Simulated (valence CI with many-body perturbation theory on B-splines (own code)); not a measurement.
Values are calculated unless marked as measured or tabulated.
Energy levels of Ra LXXXIII

Level of theory: configuration interaction combined with many-body perturbation theory (CI+MBPT): four valence electrons over a frozen Dirac-Fock core [He], radial functions for each j: 11 s, 11 p, 9 d, 7 f, 5 g, 2 h, 1 i, with the one-electron correlation potential Σ1 (screened to all orders), the two-electron term Σ2, the three-electron term Σ3, Breit, model QED; selected single and double excitations, second order for the rest (own B-spline code, finite nucleus).

No measured spectrum was set against this ion. As an estimate, large intervals hold to a few tenths of a per cent, small ones and those within an open d or f shell to about a per cent. Among the levels kept, up to 280 cm⁻¹ of a level comes from second order outside the variational space, and about a tenth of that is noise between levels of different J, which matters for small intervals.

Levels 1 to 45 of 101, with energies above the lowest level, (2s^2 2p1/2^2) J=0. "Leading %" is the weight of the configuration and term that name the level; weights of strongly mixed levels are sums over their largest components and can fall short. In the jj column 3d3/2^4 stands for four electrons in 3d with j = 3/2.

```tsv
No.	Configuration	Term	J	E (Ry)	Leading %	g	Second component	Leading jj
1	2s2 2p2	3P	0	0.0	68		32 % 2s2 2p2 1S	2s^2 2p1/2^2 (100 %)
2	2s2 2p2	3P	1	235.8	100	1.455		2s^2 2p1/2 2p3/2 (100 %)
3	2s2 2p2	1D	2	237.0	66	1.112	34 % 2s2 2p2 3P	2s^2 2p1/2 2p3/2 (100 %)
4	2s 2p3	3P°	2	265.7	49	1.459	24 % 2s 2p3 5S°	2s 2p1/2^2 2p3/2 (100 %)
5	2s 2p3	1P°	1	273.9	32	1.108	29 % 2s 2p3 3D°	2s 2p1/2^2 2p3/2 (100 %)
6	2s2 2p2	3P	2	475.9	65	1.278	34 % 2s2 2p2 1D	2s^2 2p3/2^2 (99 %)
7	2s2 2p2	1S	0	481.9	67		32 % 2s2 2p2 3P	2s^2 2p3/2^2 (99 %)
8	2s 2p3	5S°	2	499.0	51	1.533	46 % 2s 2p3 3D°	2s 2p1/2 2p3/2^2 (100 %)
9	2s 2p3	3D°	3	502.5	100	1.274		2s 2p1/2 2p3/2^2 (100 %)
10	2s 2p3	3P°	0	509.0	100			2s 2p1/2 2p3/2^2 (100 %)
11	2s 2p3	3S°	1	511.1	54	1.290	44 % 2s 2p3 3D°	2s 2p1/2 2p3/2^2 (100 %)
12	2s 2p3	1D°	2	511.5	74	1.026	21 % 2s 2p3 3D°	2s 2p1/2 2p3/2^2 (100 %)
13	2s 2p3	3P°	1	512.0	65	1.263	33 % 2s 2p3 1P°	2s 2p1/2 2p3/2^2 (100 %)
14	2p4	3P	2	543.2	67	1.285	32 % 2p4 1D	2p1/2^2 2p3/2^2 (99 %)
15	2p4	1S	0	549.3	65		34 % 2p4 3P	2p1/2^2 2p3/2^2 (99 %)
16	2s 2p3	3P°	2	744.8	51	1.428	20 % 2s 2p3 5S°	2s 2p3/2^3 (100 %)
17	2s 2p3	1P°	1	752.9	35	1.131	26 % 2s 2p3 3D°	2s 2p3/2^3 (100 %)
18	2p4	3P	1	780.9	100	1.455		2p1/2 2p3/2^3 (100 %)
19	2p4	1D	2	782.2	67	1.105	33 % 2p4 3P	2p1/2 2p3/2^3 (100 %)
20	2p4	3P	0	1024.0	66		34 % 2p4 1S	2p3/2^4 (100 %)
21	2s2 2p 3s	3P°	0	1164.1	100			2s^2 2p1/2 3s (100 %)
22	2s2 2p 3s	3P°	1	1164.3	67	1.282	33 % 2s2 2p 3s 1P°	2s^2 2p1/2 3s (100 %)
23	2s2 2p 3p	3D	1	1172.6	74	0.614	22 % 2s2 2p 3p 1P	2s^2 2p1/2 3p1/2 (100 %)
24	2s2 2p 3p	3P	0	1177.6	67		32 % 2s2 2p 3p 1S	2s^2 2p1/2 3p1/2 (99 %)
25	2s 2p2 3s	5P	1	1191.9	39	1.969	32 % 2s 2p2 3s 3S	2s 2p1/2^2 3s (100 %)
26	2s 2p2 3s	3P	0	1195.7	67		32 % 2s 2p2 3s 1S	2s 2p1/2^2 3s (99 %)
27	2s 2p2 3p	3P°	1	1201.3	33	1.302	20 % 2s 2p2 3p 5D°	2s 2p1/2^2 3p1/2 (100 %)
28	2s 2p2 3p	3P°	0	1201.5	54		39 % 2s 2p2 3p 5D°	2s 2p1/2^2 3p1/2 (100 %)
29	2s2 2p 3p	3D	2	1244.5	51	1.132	32 % 2s2 2p 3p 1D	2s^2 2p1/2 3p3/2 (100 %)
30	2s2 2p 3p	3P	1	1244.6	49	1.491	30 % 2s2 2p 3p 3S	2s^2 2p1/2 3p3/2 (100 %)
31	2s2 2p 3d	3F°	2	1250.4	75	0.730	20 % 2s2 2p 3d 1D°	2s^2 2p1/2 3d3/2 (100 %)
32	2s2 2p 3d	3D°	1	1252.5	50	0.823	33 % 2s2 2p 3d 1P°	2s^2 2p1/2 3d3/2 (100 %)
33	2s2 2p 3d	3P°	2	1268.5	44	1.290	33 % 2s2 2p 3d 3D°	2s^2 2p1/2 3d5/2 (93 %)
34	2s2 2p 3d	3F°	3	1269.0	45	1.082	33 % 2s2 2p 3d 1F°	2s^2 2p1/2 3d5/2 (100 %)
35	2s 2p2 3p	3P°	2	1272.7	36	1.463	17 % 2s 2p2 3p 5P°	2s 2p1/2^2 3p3/2 (93 %)
36	2s 2p2 3p	3D°	1	1273.1	29	1.145	22 % 2s 2p2 3p 1P°	2s 2p1/2^2 3p3/2 (100 %)
37	2s 2p2 3d	3D	1	1278.4	48	0.477	33 % 2s 2p2 3d 5F	2s 2p1/2^2 3d3/2 (100 %)
38	2s 2p2 3d	3D	2	1278.8	30	1.082	15 % 2s 2p2 3d 3F	2s 2p1/2^2 3d3/2 (100 %)
39	2s 2p2 3d	3D	3	1296.3	39	1.311	16 % 2s 2p2 3d 5D	2s 2p1/2^2 3d5/2 (100 %)
40	2s 2p2 3d	3D	2	1297.8	26	1.040	24 % 2s 2p2 3d 3F	2s 2p1/2^2 3d5/2 (100 %)
41	2s2 2p 3s	3P°	2	1405.3	99	1.454		2s^2 2p3/2 3s (99 %)
42	2s2 2p 3s	1P°	1	1406.2	66	1.108	33 % 2s2 2p 3s 3P°	2s^2 2p3/2 3s (99 %)
43	2s2 2p 3p	3P	1	1415.9	50	1.438	28 % 2s2 2p 3p 3S	2s^2 2p3/2 3p1/2 (98 %)
44	2s2 2p 3p	3D	2	1415.9	48	1.125	33 % 2s2 2p 3p 1D	2s^2 2p3/2 3p1/2 (98 %)
45	2s 2p2 3s	5P	2	1425.3	83	1.702	9 % 2s 2p2 3s 3P	2s 2p1/2 2p3/2 3s (99 %)
```

The ionisation energy to 2s2 2p 2P°_1/2 of the next ion comes out as 27832 eV (NIST: 27830 ± 170 eV (theoretical)). All 101 levels together are meant to be complete up to 1524.1 Ry.

Run time: the run behind this took 3.9 min (wall time) on one thread of Arm Neoverse V1. The host was shared with other jobs, which can slow a run.
